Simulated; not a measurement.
Exchange energies: the exact (Fock) value of the Kohn-Sham orbitals and density-functional approximations, in hartree. Species: Cs [Xe] 6s1; Sr2+ [Kr]; Pd [Kr] 4d10; Ca2+ [Ar]; Ne3+ [He] 2s2 2p3. All-electron calculation, non-relativistic Kohn-Sham, PBE, spin-polarised, spherical densities, point nucleus. Program: a radial shooting solver on a logarithmic mesh with Libxc functionals. Every spin shell is full or empty, so the densities are truly spherical. Functionals are evaluated on that one density, not self-consistently.

functional        Cs      Sr2+        Pd      Ca2+      Ne3+
exact       -184.037  -101.644  -138.957  -34.9360  -10.4797
LDA          -175.41   -96.102   -132.07   -32.337   -9.4155
B88          -184.06   -101.68   -139.09   -34.923   -10.458
revPBE       -183.47   -101.38   -138.66   -34.862   -10.467
PW91         -184.01   -101.63   -139.04   -34.886   -10.426
PW86         -183.59   -101.61   -138.84   -35.059   -10.523
SOGGA        -179.95   -99.077   -135.79   -33.763   -10.010
G96          -184.67   -101.96   -139.51   -34.970   -10.468
APBE         -184.55   -102.03   -139.51   -35.111   -10.523
r2SCAN       -183.78   -101.61   -138.90   -34.938   -10.466
MVS          -184.13   -101.69   -139.11   -34.875   -10.445

Timing: 5 timed runs behind this took 0.14 to 0.36 s of wall time each (median 0.26 s), on one thread of Arm Neoverse N1. The hosts were shared, so the times are rough.
